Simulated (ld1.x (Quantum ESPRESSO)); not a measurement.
## Building the PAW potential for Al (Z = 13) (LDA (PZ), scalar-relativistic).

ld1.x (Quantum ESPRESSO) 7.5 input, shortened:

```
&input
   title='Al', zed=13., rel=1, dft='PZ', iswitch=3,
   config='[Ne] 3s1.75 3p1.25'
 /
 &inputp
   pseudotype=3, lpaw=.true., tm=.true., lloc=-1, rcloc=1.50,
   nlcc=.true., new_core_ps=.true., rcore=1.45,
   which_augfun='BESSEL', rmatch_augfun=1.30
 /
4
3S  1  0   1.75   0.00  1.95  2.25  0.0
3S  1  0   0.00   3.75  1.95  2.25  0.0
3P  2  1   1.25   0.00  1.40  1.80  0.0
3P  2  1   0.00   0.15  1.40  1.80  0.0
 &test
   configts(1)='3s1.75 3p1.25'
 /
```

All-electron outer shells of the reference configuration (LDA (PZ), scalar-relativistic, ld1.x):

```tsv
shell	level (eV)	outermost node (bohr)	outermost maximum (bohr)
2s	-107.96	0.17	0.50
2p	-70.17	–	0.43
3s	-8.06	0.80	2.06
3p	-2.96	0.82	2.61
```

Q: Does the generator finish with these settings?

A: No. ld1.x (Quantum ESPRESSO) 7.5 stopped with "new_paw_hamiltonian: negative rho": the spherical valence density built from the smooth waves and the augmentation charge turned negative at some radius.

The calculation behind this lasted 0.7 s of wall time on one thread (processor not recorded).
